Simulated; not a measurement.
The gradient vanishes at this geometry of WF6 (point group C2v).

```xyz
7

W      0.1217     0.2174     0.0249
F      0.8785    -0.7303    -1.3462
F     -1.2101     0.1380     1.2783
F     -1.0724     1.0237    -1.1921
F     -1.0466    -1.8710    -0.2140
F      1.0139     1.8124     0.2072
F      1.3150    -0.5903     1.2418
```
Charge 0, spin multiplicity 3.

### Question
Is this stationary point a minimum or a saddle point for PBE0/def2-TZVP with def2 ECPs, unrestricted? Give the evidence from the Hessian.

### Answer
First-order saddle, 94i cm⁻¹. Harmonic wavenumbers (cm⁻¹): 94i, 80, 83, 134, 164, 177, 187, 241, 243, 245, 650, 666, 672, 722, 745. The lowest imaginary mode moves mainly F5, F2, F3. Stepping along it and relaxing lowers the energy by 4.87 kcal/mol: the bonds are kept (that point against this one: F–W 1.82/1.88/2.02 against 1.83/1.84/1.89/2.40 Å; sorted bond angles differing by up to 32°, perhaps another electronic state), and the point group is then C2v (minimum). Another start of this set ends 2.75 kcal/mol lower than the final point (same bonds; that end against this one: sorted bond angles differing by up to 17°; C2). At the final point <S²> = 2.01. Spin–orbit coupling is left out, which matters for heavy atoms. The multiplicity was held at 3; other spin states were not computed. This triplet is an excited state: the ground state of WF6 (d⁰) is the closed-shell octahedral singlet.
